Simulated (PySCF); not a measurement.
# Electric field gradients and quadrupole coupling constants

Species: C₇H₁₁S (charge -1).
SMILES with atom numbers: `[S-:1][C:2]1([CH:3]2[CH2:4][CH2:5][CH2:6]2)[CH2:7][CH2:8]1` (hydrogens: H9 on C3; H10, H11 on C4; H12, H13 on C5; H14, H15 on C6; H16, H17 on C7; H18, H19 on C8)

Cartesian coordinates in Å at the GFN2-xTB level; atoms count from 1:
```xyz
19
C7H11S angstrom
S      0.6790    1.7767   -1.2362
C      1.0105    0.3913   -0.1731
C     -0.2186   -0.2901    0.3897
C     -1.3065   -0.6907   -0.6238
C     -2.3718   -0.1038    0.3090
C     -1.2564    0.6209    1.0705
C      2.1925   -0.4987   -0.4684
C      2.2265    0.4222    0.7193
H      0.0740   -1.1311    1.0314
H     -1.1887   -0.0972   -1.5297
H     -1.3913   -1.7489   -0.8767
H     -3.1325    0.5246   -0.1551
H     -2.8647   -0.8683    0.9147
H     -1.1220    1.6431    0.7186
H     -1.3015    0.6026    2.1606
H      2.1097   -1.5656   -0.2852
H      2.8138   -0.2479   -1.3166
H      2.1681   -0.0186    1.7097
H      2.8700    1.2889    0.6641
```

Field gradients from the PBE0/pcSseg-1 density (PySCF, non-relativistic), principal values in atomic units, ordered |Vxx| ≤ |Vyy| ≤ |Vzz|:

```csv
atom,Vxx,Vyy,Vzz
S1,-1.3301,-1.4780,2.8082
```

Task: Find the asymmetry η = (Vxx − Vyy)/Vzz and the couplings χ = eQV/h (234.96 MHz × Q in barn × V in au), with Q(33S) = −0.0678 b.

Result: 
| atom | environment | nucleus | η | χzz (MHz) | χxx (MHz) | χyy (MHz) |
| --- | --- | --- | --- | --- | --- | --- |
| S1 | thiolate sulfur | 33S | 0.05 | -44.74 | 21.19 | 23.55 |

Task: What is Vzz at S1 in SI units (1 au = 9.71736 × 10²¹ V/m²)?

Result: 2.8082 au = 27.288 × 10²¹ V/m².

Task: And the gradient at the other heavy atoms, for which no coupling is worked out here?

Result: 
```json
{"atom": "C2", "environment": "sp3 carbon bound to sulfur", "Vzz (au)": "0.158", "η": "0.53"}
{"atom": "C3", "environment": "four-membered-ring carbon", "Vzz (au)": "-0.026", "η": "0.26"}
{"atom": "C4", "environment": "four-membered-ring carbon", "Vzz (au)": "-0.121", "η": "0.46"}
{"atom": "C5", "environment": "four-membered-ring carbon", "Vzz (au)": "0.028", "η": "0.43"}
{"atom": "C6", "environment": "four-membered-ring carbon", "Vzz (au)": "-0.121", "η": "0.46"}
{"atom": "C7", "environment": "three-membered-ring carbon", "Vzz (au)": "0.200", "η": "0.69"}
{"atom": "C8", "environment": "three-membered-ring carbon", "Vzz (au)": "0.200", "η": "0.69"}
```

Task: What couplings would deuterons (Q(2H) = 0.00286 b) have in place of the hydrogens, at this geometry?

Result: 
```json
{"atom": "H9", "bonded to": "C3", "bond length (Å)": "1.098", "Vzz (au)": "0.3006", "η": "0.03", "χzz (kHz)": "202"}
{"atom": "H10", "bonded to": "C4", "bond length (Å)": "1.089", "Vzz (au)": "0.2967", "η": "0.03", "χzz (kHz)": "199"}
{"atom": "H11", "bonded to": "C4", "bond length (Å)": "1.091", "Vzz (au)": "0.3183", "η": "0.01", "χzz (kHz)": "214"}
{"atom": "H12", "bonded to": "C5", "bond length (Å)": "1.090", "Vzz (au)": "0.3161", "η": "0.00", "χzz (kHz)": "212"}
{"atom": "H13", "bonded to": "C5", "bond length (Å)": "1.093", "Vzz (au)": "0.3126", "η": "0.02", "χzz (kHz)": "210"}
{"atom": "H14", "bonded to": "C6", "bond length (Å)": "1.089", "Vzz (au)": "0.2967", "η": "0.03", "χzz (kHz)": "199"}
{"atom": "H15", "bonded to": "C6", "bond length (Å)": "1.091", "Vzz (au)": "0.3186", "η": "0.01", "χzz (kHz)": "214"}
{"atom": "H16", "bonded to": "C7", "bond length (Å)": "1.086", "Vzz (au)": "0.3296", "η": "0.08", "χzz (kHz)": "221"}
{"atom": "H17", "bonded to": "C7", "bond length (Å)": "1.081", "Vzz (au)": "0.3339", "η": "0.08", "χzz (kHz)": "224"}
{"atom": "H18", "bonded to": "C8", "bond length (Å)": "1.086", "Vzz (au)": "0.3296", "η": "0.08", "χzz (kHz)": "222"}
{"atom": "H19", "bonded to": "C8", "bond length (Å)": "1.081", "Vzz (au)": "0.3340", "η": "0.08", "χzz (kHz)": "224"}
```

Geometry: GFN2-xTB, one conformer, isolated ion. The pcSseg-1 basis has no diffuse functions, a weakness for an anion. The HOMO energy is positive at this level (+0.24 eV), so the outermost electrons may be held by the finite basis alone. GFN2-xTB bond lengths can be off by several hundredths of an ångström, more for odd bonds, and the gradients follow them. These gradients aren't converged with respect to the basis.

The run behind these numbers computed NMR shieldings as well. The run took 40 s wall on Intel Xeon Platinum 8488C, one thread, on a shared host, and the process peaked at 0.90 GiB of memory.
